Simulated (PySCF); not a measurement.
Several molecules and their computed UV-vis stick spectra, shuffled. The calculation used PySCF, TDDFT B3LYP/def2-SVPD, vertical, gas phase, core orbitals frozen in the response. Geometries: GFN2-xTB; one conformer of each isolated species. Triplets are in the Tamm–Dancoff approximation.

A. `F[C@@H]1C=C1[SiH](Cl)Cl`
B. `CC#C[Si](F)(Cl)Cl`
C. `ClC(Cl)[Si@H](C#C)F`

Lowest singlet levels (six at most, fewer where fewer were computed) with oscillator strengths:

1. 213 nm (f 0.001); 206 nm (f 0.010); 203 nm (f 0.000); 199 nm (f 0.016); 197 nm (f 0.010); 188 nm (f 0.018); T1 4.94 eV
2. 213 nm (f 0.000); 206 nm (f 0.001); 203 nm (f 0.000); 171 nm (f 0.003); 170 nm (f 0.029); 166 nm (f 0.107); T1 4.93 eV
3. 241 nm (f 0.000); 199 nm (f 0.083); 185 nm (f 0.040); 181 nm (f 0.017); 177 nm (f 0.004); 175 nm (f 0.119); T1 4.38 eV

**Question.** Match each spectrum to its molecule.

**Answer.** 1 = C, 2 = B, 3 = A.
- A: S1 at 5.14 eV, HOMO→LUMO (98%); Löwdin shares by element: HOMO carbon 58%, fluorine 20% (atoms not listed hold the other 22%); LUMO carbon 62% or more, silicon 14%, chlorine 8% or more (atoms not listed hold the other 16%); HOMO -8.16 and LUMO -1.70 eV.
- B: S1 at 5.83 eV, HOMO→LUMO (87%), HOMO-1→LUMO+1 (9%); Löwdin shares by element: HOMO carbon 84%, chlorine 5% or more; LUMO carbon 44% or more, silicon 21%, chlorine 11% or more (atoms not listed hold the other 24%); HOMO -8.13 and LUMO -0.82 eV.
- C: S1 at 5.81 eV, HOMO→LUMO (65%), HOMO-2→LUMO (15%), HOMO-3→LUMO (11%); Löwdin shares by element: HOMO chlorine 56%, carbon 18% or more, silicon 8% (atoms not listed hold the other 19%); LUMO carbon 46% or more, silicon 22%, chlorine 7% or more (atoms not listed hold the other 25%); HOMO -8.19 and LUMO -1.28 eV.
B and C have S1 within 0.02 eV of each other; their strongest listed levels stand at 7.46 eV (f 0.107) and 6.61 eV (f 0.018).

Run times: 3 timed runs behind this (TDDFT B3LYP/def2-SVPD; inputs of 10 atoms) took 31 to 38 s of wall time each, on one thread of Arm Neoverse V1 or Arm Neoverse V2. The hosts were shared with other jobs, which can slow a run.
